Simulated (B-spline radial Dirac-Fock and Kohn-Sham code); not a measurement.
Model: ΔSCF Dirac-Fock with Breit, self-energy and vacuum polarisation, finite nucleus, configuration average. Program: a B-spline atomic structure program. Free neutral atoms.

Question: Order these X-ray lines by photon energy, lowest first.
A. At Lβ15
B. Zn Kβ1
C. Tm Lβ15
D. Rn Lβ4
E. Lu Lβ6
F. Tl Lβ6

Answer: C (8455.9 eV), E (8731.9 eV), B (9569.5 eV), F (11802.5 eV), A (13675.7 eV), D (13897.3 eV).

Values without a named source are computed, but for edge energies of neutral atoms, which are taken from tables.
